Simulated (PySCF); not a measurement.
A side-by-side comparison of computed properties.

First species: Ga(TeMe2)Cl3, C2H6Cl3GaTe.
SMILES: `C[Te](C)->[Ga]([Cl])([Cl])[Cl]`

Second species: C5H10Se.
SMILES: `C=C(C)C[Se]C`

Levels: CAM-B3LYP/def2-SVPD for HOMO energy, LUMO energy, HOMO–LUMO gap and static isotropic polarisability; TDDFT CAM-B3LYP/def2-SVPD for lowest singlet excitation; TDA CAM-B3LYP/def2-SVPD for lowest triplet excitation (Tamm–Dancoff); ΔSCF CAM-B3LYP/def2-SVPD for vertical ionisation energy. Geometries: PBE0-D3(BJ)/def2-SVP. All species are isolated and taken at one optimised geometry (atoms past krypton carry core potentials, spin–orbit coupling is left out). Electronic properties by PySCF.

Dipoles, sizes and rotational constants follow the conformer. The torsions of the flexible species, by atom-mapped SMILES:
- `[CH2:1]=[C:2]([CH3:3])[CH2:4][Se:5][CH3:6]`: C1–C2–C4–Se5 104°, C2–C4–Se5–C6 160°

```
                                property  column X  column Y
                             HOMO energy  -9.11 eV  -7.36 eV
                             LUMO energy  -0.67 eV   0.77 eV
                           HOMO–LUMO gap   8.44 eV   8.13 eV
               lowest singlet excitation   5.09 eV   4.60 eV
lowest triplet excitation (Tamm–Dancoff)   4.65 eV   4.12 eV
         static isotropic polarisability  133.8 au   92.6 au
              vertical ionisation energy   9.76 eV   8.21 eV
```

(1) Which column belongs to which species?

(2) How does each property change from the first species to the second?

Answers

(1) Column X is the first species and column Y the second. The first has 13 atoms and 152 electrons, the second 16 and 74.

(2) HOMO energy +1.75 eV; LUMO energy +1.44 eV; HOMO–LUMO gap -0.31 eV; lowest singlet excitation -0.49 eV; lowest triplet excitation (Tamm–Dancoff) -0.53 eV; static isotropic polarisability -41.2 au; vertical ionisation energy -1.55 eV.

On the first: The ΔSCF ionisation energy exceeds −ε(HOMO) by 0.65 eV with CAM-B3LYP. The principal polarisabilities are 122.1, 136.1 and 143.1 au; their mean is the isotropic value. Atoms past krypton carry effective core potentials; spin–orbit coupling is left out.

On the second: S1 lies 3.53 eV below the HOMO–LUMO gap; its leading configuration is HOMO→LUMO, weight 0.76. No computed singlet falls in the visible range (750 to 380 nm, 1.65 to 3.26 eV); S1 lies 1.34 eV above its blue end. The calculation is non-relativistic and has no spin–orbit coupling, an omission that weighs most on selenium.

Timing: of two timed runs behind this (TDDFT CAM-B3LYP/def2-SVPD; inputs of 13 to 16 atoms), the shorter took 3 min of wall time and the longer 9 min, on one thread of Intel Xeon Platinum 8259CL (where recorded). Some hosts were shared with other jobs, which can slow a run.
